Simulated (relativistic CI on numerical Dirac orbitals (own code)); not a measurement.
Electric-dipole lines of At I

These numbers are calculated, not measured: Dirac-Coulomb-Breit CI, separate exchange-only KLI orbitals for each configuration, model QED (radiative potential, 1s self-energy scaled to tabulated hydrogen-like ionisation energies), valence Slater integrals scaled by 0.85, P86 correlation energy added to each configuration (own radial code, finite nucleus).

Configuration list (outside the closed core [Xe] 4f14 5d10): 6s2 6p5, 6s2 6p4 6d, 6s2 6p4 7s, 6s2 6p4 8s, 6s2 6p4 7p, 6s 6p6, 6s2 6p4 8p, 6s2 6p4 7d, 6s2 6p4 5f, 6s2 6p4 9s, 6s2 6p4 9p, 6s2 6p4 8d, 6s2 6p4 6f, 6s2 6p4 5g, 6s2 6p4 9d, 6s2 6p3 6d2, 6s2 6p2 6d3, 6s2 6p2 6d2 7s, 6s2 6p2 6d2 8s, 6s2 6p2 6d2 7p, 6s2 6p2 6d2 8p. Double excitations out of closed p, d and f shells are left out; levels of such configurations are missing from the list, as are those of other unlisted configurations, and high levels can miss mixing partners. These lack a partner that the ground configuration has and come out too high: 6s2 6p4 7d, 6s2 6p4 5f, 6s2 6p4 9s, 6s2 6p4 9p, 6s2 6p4 8d.

```csv
λ vac (Å),Lower,Upper,A (s⁻¹),log gf,S velocity/length
1332.4,6s2 6p5 2P°_3/2 [1],6s2 6p4 9d 2D_5/2 [101],5.86e+08,-0.03,0.67
1342.9,6s2 6p5 2P°_3/2 [1],6s2 6p4 9d 2P_3/2 [99],1.02e+09,0.04,0.63
1359.9,6s2 6p5 2P°_3/2 [1],6s2 6p4 9d 4P_1/2 [98],1.04e+08,-1.24,0.60
1382.2,6s2 6p5 2P°_3/2 [1],6s2 6p4 8d 2D_5/2 [81],1.87e+08,-0.49,0.63
1383.2,6s2 6p5 2P°_3/2 [1],6s2 6p4 8d 2P_3/2 [80],2.93e+08,-0.47,0.57
1390.3,6s2 6p5 2P°_3/2 [1],6s2 6p4 7s 2P_1/2 [78],2.99e+08,-0.76,0.67
1405.8,6s2 6p5 2P°_3/2 [1],6s2 6p4 8d 2P_1/2 [62],8.89e+07,-1.28,0.63
1431.1,6s2 6p5 2P°_3/2 [1],6s2 6p4 9s 2P_3/2 [54],2.66e+08,-0.49,0.76
1431.8,6s2 6p5 2P°_3/2 [1],6s2 6p4 6d 2D_5/2 [52],2.09e+08,-0.41,0.96
1439.9,6s2 6p5 2P°_3/2 [1],6s2 6p4 9s 4P_5/2 [50],7.54e+07,-0.85,0.63
1448.6,6s2 6p5 2P°_3/2 [1],6s2 6p4 9s 4P_5/2 [49],3.13e+07,-1.23,0.53
1462.3,6s2 6p5 2P°_3/2 [1],6s2 6p4 7d 4P_3/2 [38],2.01e+08,-0.59,0.56
1463.2,6s2 6p5 2P°_3/2 [1],6s2 6p4 7d 4P_1/2 [36],1.03e+08,-1.18,0.52
1480.6,6s2 6p5 2P°_3/2 [1],6s2 6p4 7d 4D_5/2 [32],3.09e+07,-1.22,0.78
1590.3,6s2 6p5 2P°_3/2 [1],6s2 6p4 8s 2P_3/2 [22],3.00e+08,-0.34,0.90
1608.1,6s2 6p5 2P°_3/2 [1],6s2 6p4 8s 4P_5/2 [21],1.48e+08,-0.46,1.02
1627.6,6s2 6p5 2P°_3/2 [1],6s2 6p4 6d 2D_5/2 [20],2.23e+08,-0.27,1.27
1636.3,6s2 6p5 2P°_3/2 [1],6s2 6p4 6d 4P_1/2 [19],7.02e+07,-1.25,1.59
1643.8,6s2 6p5 2P°_3/2 [1],6s2 6p4 6d 2P_3/2 [18],1.95e+08,-0.50,1.52
1687.4,6s2 6p5 2P°_3/2 [1],6s2 6p4 6d 4D_5/2 [13],1.95e+07,-1.30,0.77
1841.5,6s2 6p5 2P°_3/2 [1],6s2 6p4 7s 2S_1/2 [5],3.84e+08,-0.41,0.70
2088.4,6s2 6p5 2P°_1/2 [2],6s2 6p4 7s 2P_1/2 [78],1.25e+08,-0.79,0.58
2127.6,6s2 6p5 2P°_3/2 [1],6s2 6p4 7s 2P_3/2 [4],3.46e+08,-0.03,0.59
2149.2,6s2 6p5 2P°_1/2 [2],6s2 6p4 7s 2P_1/2 [55],6.83e+07,-1.02,0.66
2223.8,6s2 6p5 2P°_3/2 [1],6s2 6p4 7s 4P_5/2 [3],3.77e+07,-0.78,0.57
4793.7,6s2 6p4 7s 4P_5/2 [3],6s2 6p4 8p 4D°_7/2 [27],9.47e+06,-0.58,0.60
4816.4,6s2 6p4 7s 2S_1/2 [5],6s2 6p4 8p 2P°_3/2 [102],9.26e+06,-0.89,0.55
5144.0,6s2 6p4 7s 2P_3/2 [4],6s2 6p4 8p 2P°_3/2 [30],5.27e+06,-1.08,1.21
7040.8,6s2 6p4 7p 4P°_3/2 [6],6s2 6p4 9s 4P_5/2 [50],1.85e+06,-1.08,0.67
7748.6,6s2 6p4 7s 4P_5/2 [3],6s2 6p4 7p 2P°_3/2 [11],6.75e+06,-0.61,0.96
7851.2,6s2 6p4 6d 4D_7/2 [12],6s2 6p4 6f 4F°_9/2 [68],1.24e+07,0.06,0.66
7987.6,6s2 6p4 6d 4D_5/2 [13],6s2 6p4 6f 4F°_7/2 [69],9.55e+06,-0.14,0.61
8134.0,6s2 6p4 7p 4P°_3/2 [6],6s2 6p4 7d 4D_5/2 [32],1.75e+06,-0.98,1.01
8208.6,6s2 6p4 6d 4F_9/2 [16],6s2 6p4 6f 4G°_11/2 [72],1.51e+07,0.26,0.57
8209.9,6s2 6p4 7p 4P°_3/2 [6],6s2 6p4 7d 4D_3/2 [31],4.46e+06,-0.74,0.97
8472.3,6s2 6p4 7s 2S_1/2 [5],6s2 6p4 7p 2P°_3/2 [29],3.26e+07,0.15,0.77
8538.5,6s2 6p4 7s 2S_1/2 [5],6s2 6p4 8p 2P°_1/2 [28],4.16e+06,-1.04,0.87
8670.7,6s2 6p4 7s 4P_5/2 [3],6s2 6p4 7p 4D°_7/2 [9],3.97e+07,0.55,0.83
8730.4,6s2 6p4 7s 4P_5/2 [3],6s2 6p4 7p 2D°_5/2 [8],1.29e+07,-0.05,0.73
8817.9,6s2 6p4 7p 4D°_7/2 [9],6s2 6p4 7d 4F_9/2 [35],6.98e+06,-0.09,0.95
9108.5,6s2 6p4 7s 2S_1/2 [5],6s2 6p4 8p 4P°_3/2 [24],5.64e+06,-0.55,0.70
9196.7,6s2 6p4 7s 2P_3/2 [4],6s2 6p4 7p 2P°_3/2 [11],2.51e+07,0.11,0.87
9543.0,6s2 6p4 7s 4P_5/2 [3],6s2 6p4 7p 4D°_5/2 [7],2.38e+07,0.29,0.79
9728.9,6s2 6p4 7s 4P_5/2 [3],6s2 6p4 7p 4P°_3/2 [6],2.55e+07,0.16,0.78
9789.2,6s2 6p4 7s 2S_1/2 [5],6s2 6p4 7p 2P°_1/2 [23],2.48e+07,-0.15,0.78
```

Terms are leading LS components. Brackets give the number of a level in order of energy, since labels repeat. The list gives strong lines, with weight on those to low levels, among the lowest 102 of 2324 levels, so that lines to higher ones, which can be the strongest, are missing, and without lines across small gaps between configurations, and without 30 lines that miss the measured interval by over 3.5 %, start from a term whose rates miss tabulated ones by over 60 %, have gauges far apart or, lacking measured levels, span too small a gap for the errors found; lines with a level outside our table were not tested and can miss by more. Levels whose partners in the same complex of configurations lie outside the list can be far off, and so can their lines. Rates are taken at the computed energies, electric ones in the length gauge. A velocity-to-length ratio far from 1 marks an uncertain rate.

For a near-neutral ion this model can misplace configurations by up to about 10,000 cm⁻¹ (more where the count of f electrons changes) and terms by 10 to 25 % of their spread. Rates follow the energies as ν³ (E1, M1) or ν⁵ (E2), so they and the lifetimes can be off by large factors. The fine structure of a lone outer electron comes out too small, for d and f at times inverted, and misplaced configurations move strength between like terms.

LS names give the leading component of a level, which can be under half, so a name can repeat, a term be missing and a line seem to break the LS rules.

Time and hardware: the calculation behind this took 4.6 s of wall time on one thread of Intel Xeon Platinum 8375C (Ice Lake). The host was shared with other jobs, which can slow a run.
